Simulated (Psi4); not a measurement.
C4H9Te, charge +1, singlet, at a GFN2-xTB geometry (a state made from the parent by changing its charge) (core potentials on Te). Base run: Psi4 with BLYP/def2-SVP.

Geometry (Å):
```xyz
14

C     -1.2150     1.1557    -1.6364
C     -0.7160    -0.1410    -1.0665
C      0.6583    -0.5786    -1.5077
C     -1.7545    -1.2205    -0.9601
Te     0.4821     0.1313     0.8459
H     -2.0818     1.5202    -1.0886
H     -1.5342     0.9877    -2.6661
H     -0.4471     1.9287    -1.6412
H      1.4657    -0.5218    -0.6640
H      0.6959    -1.6340    -1.7795
H      1.0846     0.0781    -2.2668
H     -2.6260    -0.8768    -0.4064
H     -1.3670    -2.1228    -0.4880
H     -2.0949    -1.4814    -1.9634
```
Charge +1, spin multiplicity 1.
All else is at Psi4's defaults (density fitting).
Base energy -425.25496 Eh.

Each row names what was changed in the base input (with any setting that the change needs).

```tsv
change	ΔE vs base (mEh)	SCF cycles	grid points	basis functions	outcome
base	0.000	10	295770	127	converged
level_shift = 1.0	0.000	13	295770	127	converged
basis_guess = sto-3g	-	-	-	127	stopped with an error
level_shift = 0.3	0.000	11	295770	127	converged
dft_radial_points = 150	0.003	10	586514	127	converged
dft_radial_scheme = becke	0.008	10	263625	127	converged
puream = true	0.000	10	295770	127	converged
guess = sap	0.000	16	295770	127	converged
scf_type = dfdirj+cosx	0.000	11	295770	127	converged
diis_max_vecs = 3	0.000	23	295770	127	converged
df_basis_scf = def2-universal-jkfit	0.000	10	295770	127	converged
guess = huckel	0.000	12	295770	127	converged
dft_spherical_points = 110	-0.407	10	107924	127	converged
```

- basis_guess = sto-3g: ended with `psi4.driver.p4util.exceptions.ValidationError: Projecting from basis (STO-3G) with (0) ECP electrons to basis (DEF2-SVP) with (28) ECP electrons will be a disaster. Select a compatible cast-up basis with 'set guess_basis YOUR_BASIS_HERE'.`
